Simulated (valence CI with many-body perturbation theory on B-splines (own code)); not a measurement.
**Level structure of Rf**

Calculated by configuration interaction combined with many-body perturbation theory (CI+MBPT): four valence electrons over a frozen Dirac-Fock core [Rn] 5f14, radial functions for each j: 9 s, 9 p, 10 d, 8 f, 5 g, 3 h, 1 i, with the one-electron correlation potential Σ1, the two-electron term Σ2, the three-electron term Σ3, Breit, model QED; selected CI, second order for the rest, scaled by the run's own slope (own B-spline code, finite nucleus).

For open d shells near neutrality this method errs by about 400 cm⁻¹ on average, and by 1,000 to 3,000 in the worst levels. Among the levels kept, up to 400 cm⁻¹ of a level comes from second order outside the variational space, and about a tenth of that is noise between levels of different J, which matters for small intervals.

Levels 1 to 45 of 73, with energies above the lowest level, 6d2 7s2 3F_2. "Leading %" is the weight of the configuration and term that name the level; weights of strongly mixed levels are sums over their largest components and can fall short. Lifetimes count E1, E2, E3, M1 and M2 decay at the calculated energies, and are blank where another channel may lead or the interval is too uncertain; long ones can be off by a factor of two.

```tsv
No.	Configuration	Term	J	E (eV)	Leading %	g	Lifetime	Second component
1	6d2 7s2	3F	2	0.0000	76	0.728		13 % 6d2 7s2 1D
2	6d 7s2 7p	3F°	2	0.4228	55	0.784		22 % 6d 7s2 7p 1D°
3	6d2 7s2	3F	3	0.5871	90	1.084	436 ms	
4	6d2 7s2	3P	0	0.6080	69		149 s	10 % 6d2 7s2 1S
5	6d2 7s2	3P	2	0.8996	36	1.178		35 % 6d2 7s2 1D
6	6d2 7s2	3F	4	1.016	72	1.201	1.48 s	18 % 6d2 7s2 1G
7	6d2 7s2	3P	1	1.024	81	1.501	1.02 s	10 % 6d3 7s 3P
8	6d 7s2 7p	3D°	1	1.128	60	0.680	556 ns	12 % 6d 7s2 7p 1P°
9	6d 7s2 7p	3P°	2	1.477	29	1.166	4.33 μs	25 % 6d 7s2 7p 1D°
10	6d 7s2 7p	3F°	3	1.496	64	1.107	3.36 μs	11 % 6d2 7s 7p 3F°
11	6d2 7s2	3P	2	1.643	43	1.261	304 μs	36 % 6d2 7s2 1D
12	6d2 7s2	1G	4	1.689	69	1.050	195 ms	18 % 6d2 7s2 3F
13	6d 7s2 7p	3D°	2	1.907	54	1.045	273 ns	11 % 6d 7s2 7p 1D°
14	6d 7s2 7p	3P°	1	2.181	58	1.268	215 ns	14 % 6d 7s2 7p 3D°
15	6d 7s2 7p	3P°	0	2.229	80		252 ns	9 % 6d2 7s 7p 3P°
16	6d 7s2 7p	3D°	3	2.336	44	1.190	168 ns	26 % 6d 7s2 7p 1F°
17	6d2 7s2	1S	0	2.413	36		331 ns	19 % 7s2 7p2 3P
18	6d2 7s 7p	5G°	2	2.465	74	0.447	238 ns	7 % 6d2 7s 7p 3F°
19	6d3 7s	5F	1	2.479	76	0.089	8.22 μs	12 % 6d3 7s 3D
20	6d 7s2 7p	3F°	4	2.637	72	1.249	652 ns	14 % 6d2 7s 7p 3F°
21	6d3 7s	5F	2	2.662	78	1.027	16.5 μs	9 % 6d3 7s 3D
22	6d 7s2 7p	3P°	2	2.750	42	1.294	273 ns	24 % 6d 7s2 7p 1D°
23	6d2 7s 7p	5G°	3	2.824	75	0.955	162 ns	7 % 6d 7s2 7p 3F°
24	6d3 7s	5F	3	2.943	88	1.248	48.8 μs	
25	6d 7s2 7p	1F°	3	3.108	50	1.118	94.2 ns	23 % 6d 7s2 7p 3D°
26	6d3 7s	5F	4	3.210	86	1.324	149 μs	7 % 6d3 7s 3G
27	7s2 7p2	3P	0	3.271	40		54.4 ns	30 % 6d2 7s2 1S
28	6d2 7s 7p	5F°	1	3.282	70	0.195	35.2 ns	9 % 6d2 7s 7p 3D°
29	6d2 7s 7p	5G°	4	3.319	74	1.170	289 ns	10 % 6d2 7s 7p 5F°
30	6d3 7s	5P	2	3.428	42	1.531	504 ns	11 % 6d3 7s 3P
31	6d3 7s	5F	5	3.433	74	1.351	5.08 ms	18 % 6d3 7s 3G
32	6d 7s2 7p	1P°	1	3.442	61	1.023	33.9 ns	9 % 6d 7s2 7p 3P°
33	6d2 7s 7p	5F°	2	3.449	61	1.079	43.2 ns	9 % 6d2 7s 7p 5D°
34	6d3 7s	5P	1	3.466	50	1.870	248 ns	9 % 6d3 7s 3P
35	6d 7s2 8s	3D	1	3.644	61	0.789	15.7 ns	13 % 6d3 7s 5P
36	6d2 7s 7p	5F°	3	3.694	40	1.280	38.5 ns	17 % 6d2 7s 7p 5D°
37	6d2 7s 7p	5D°	0	3.705	77		188 ns	10 % 6d2 7s 7p 3P°
38	6d 7s2 8s	3D	2	3.712	46	1.187	12.3 ns	25 % 6d 7s2 8s 1D
39	6d3 7s	5P	3	3.799	65	1.530	8.25 μs	10 % 6d3 7s 3D
40	6d2 7s 7p	5G°	5	3.863	62	1.267	295 ns	16 % 6d2 7s 7p 5F°
41	7s2 7p2	3P	1	3.863	45	1.577	35.2 ns	20 % 6d3 7s 5P
42	6d2 7s 7p	3D°	2	3.872	26	1.145	31.1 ns	23 % 6d2 7s 7p 5D°
43	6d2 7s 7p	5D°	1	3.872	76	1.440	64.1 ns	9 % 6d2 7s 7p 3P°
44	6d3 7s	3G	3	3.915	71	0.868	2.22 μs	8 % 6d3 7s 5P
45	6d3 7s	3G	4	3.974	48	0.985	6.40 μs	33 % 6d3 7s 3H
```

Names give the largest LS component (configuration and term), which can be under half, so a name can repeat, a term be missing and a line seem to break the LS rules; names also repeat where a configuration has a term twice.

The ionisation energy to 6d 7s2 2D_3/2 of the next ion comes out as 6.2 eV (NIST: 6.02 ± 0.04 eV (theoretical), further off than twice its uncertainty). All 73 levels together are meant to be complete up to 4.623 eV.

Timing: a run of the calculation behind this took 12 min on one thread of Intel Xeon at 2.3 GHz. The host was shared, so the time is rough.
